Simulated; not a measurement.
Compare A (`C[SiH](O)CF`) with its isomer B (`C[SiH2]C(O)F`).

Program: an electronic-structure code. Geometries: PBE0-D4/def2-TZVP. ΔE: electronic, gas phase. CBS: MP2 limit from def2 TZ/QZ plus the TZ coupled-cluster correction, frozen cores. DFT in def2-TZVPP. B3LYP here is the variant with VWN-RPA as its local correlation; programs differ in this. Each species was taken in one conformer, which may not be the lowest.

A:

Z-matrix (Å, degrees):
```
C
Si 1 1.860
H 1 1.094 2 110.7
H 1 1.092 2 110.9 3 120.0
H 1 1.093 2 110.9 3 -119.6
O 2 1.649 1 112.4 3 -174.5
C 2 1.893 1 109.2 3 63.8
H 2 1.486 1 111.6 3 -56.0
H 6 0.959 2 117.1 1 -65.7
F 7 1.402 2 108.6 1 60.9
H 7 1.095 2 112.0 1 179.7
H 7 1.096 2 112.7 1 -58.6
```

B:

```xyz
12

C     1.3996    0.5712    0.8761
Si   -0.1593   -0.4470    0.8307
C    -0.8809   -0.4245   -0.9417
O    -1.0852    0.8852   -1.3236
F     0.0435   -1.0277   -1.8055
H     1.1853    1.6008    0.5829
H     1.8350    0.5787    1.8776
H     2.1372    0.1637    0.1818
H    -1.2045    0.0878    1.7447
H     0.0930   -1.8709    1.1781
H    -1.7952   -1.0247   -1.0450
H    -1.5684    0.9073   -2.1562
```

Question: Which is lower in electronic energy at CCSD(T)/CBS, and by how much? (An estimate is asked.)

Answer: The calculation gave: A, by 36.1 kcal/mol.

Question: Give E(B) − E(A) in kcal/mol with B3LYP, HF/def2-TZVPP, CCSD/def2-TZVPP, MP2/def2-TZVPP, B2PLYP, PBE0-D4, PBE-D4. (Estimate.)

Answer: The calculation gave: B3LYP 34.6, HF/def2-TZVPP 36.6, CCSD/def2-TZVPP 35.6, MP2/def2-TZVPP 36.8, B2PLYP 35.6, PBE0-D4 33.4, PBE-D4 31.9. None reverses the order clearly.

Largest T1 diagnostic: 0.012.

From PBE to PBE0 (25 % exact exchange), in def2-TZVPP and without D4, E(B) − E(A) moves by +1.5 kcal/mol.

Wall-clock times of runs on species here (12 atoms): PBE-D4/def2-TZVPP single point (2 runs), 2.5 to 2.9 s each; PBE0-D4/def2-TZVPP single point (2 runs), 3 to 3.4 s each; PBE0-D4/def2-TZVP relaxation (2 runs), 25 to 34 s each; CCSD(T)/def2-TZVPP single point (2 runs), 2.1 to 3.7 min each; PBE0-D4/def2-TZVP vibrational analysis, 2.9 min. They ran on 4 threads of Arm Neoverse V1 or Intel Xeon Platinum 8259CL. The hosts were shared, and the program was a development build.
